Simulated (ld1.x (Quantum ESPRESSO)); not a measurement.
# PBEsol ultrasoft dataset for Yb, fully relativistic all-electron reference.

- Element: Yb (Z = 70)
- Generator: ld1.x (Quantum ESPRESSO) 7.5
- Type: ultrasoft
- Functional: PBEsol
- Relativity: fully relativistic
- Frozen core: [Kr] 4d10 4f13
- Valence charge: 11
- Reference configuration: 5s2 5p6 5d0 6s0 6p0 (charge +3)
- Partial waves: 5s (bound): rcut 1.65, rcutus 1.90 bohr; 6s (bound, empty): rcut 1.65, rcutus 1.90 bohr; 5p (bound): rcut 1.75, rcutus 2.05 bohr; 6p (bound, empty): rcut 1.75, rcutus 2.05 bohr; 5d (bound, empty): rcut 2.75, rcutus 3.20 bohr; 5d channel at -0.95 Ry: rcut 2.75, rcutus 3.20 bohr
- Local potential: all-electron potential smoothed inside 2.05 bohr (lloc = -2)
- Core correction: Bessel-smoothed model core, default radius (core density twice the valence density)
- Augmentation charge: PSQ, radius 1.75 bohr

Open shells are filled in proportion to 2j + 1 (rel_dist='average').

Estimate the cutoffs (Ry, on a coarse ladder) from which the occupation-weighted sum of valence levels, in a spherical-Bessel basis at the reference potential, stays within 10 and 1 mRy of its value at 400 Ry.

18 Ry and 35 Ry.

What does a ghost test show?

No extra level below or beside the all-electron valence levels (s, p1/2, p3/2, d3/2, d5/2, f tested).

Is the overlap operator S = 1 + Σ q|β⟩⟨β| positive definite (Bessel basis up to 400 Ry)?

Yes: its lowest eigenvalue is 0.10 (s channel).

Test run stopped at test 1 of 7 (negative rho).

Time and hardware: the run behind this took 1.7 s (wall time) on one thread (processor not recorded).
